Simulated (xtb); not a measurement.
The xtb input:
```
$ xtb mol.xyz --gfn 0 --chrg -1 --uhf 1 --alpb ether --json

# file mol.xyz
18

C      2.16003671    -0.84148380     1.28348992
C      1.48553002     0.21229236     0.65084664
Si    -0.14889855     0.14298310    -0.14429729
C     -0.69079915     1.88714466    -0.74397338
C     -1.54961750    -0.52819582     1.03218291
C     -0.57164655    -0.99674437    -1.69937455
H      3.15184816    -0.71769966     1.69563799
H      1.65710004    -1.76847569     1.51246684
H      2.09272032     1.09805367     0.46627116
H     -1.69005540     2.14042272    -0.39585800
H     -0.69828317     1.95522380    -1.82938107
H     -0.01535944     2.65221175    -0.37399035
H     -1.69346264     0.11056415     1.90207867
H     -2.51593616    -0.63584450     0.53865174
H     -1.26598848    -1.51058701     1.40297596
H      0.03198809    -0.73622798    -2.56926471
H     -0.35240392    -2.03731939    -1.46279137
H     -1.61860908    -0.95016349    -2.00566385
```

**Question.** Estimate the partial charges in atom order that GFN0-xTB with ALPB(ether) (xtb) returns for this input.

**Answer.** C1 -0.33, C2 -0.45, Si3 0.66, C4 -0.73, C5 -0.68, C6 -0.68, H7 0.06, H8 0.06, H9 0.09, H10 0.12, H11 0.12, H12 0.11, H13 0.11, H14 0.11, H15 0.11, H16 0.10, H17 0.11, H18 0.11

**Question.** Predict the total energy from GFN0-xTB with ALPB(ether).

**Answer.** -20.4557 Eh. Though ALPB(ether) was requested, xtb reports a solvation free energy of zero for this run, which isn't physical for an anion in a solvent, so the value shouldn't be used to judge solvation.
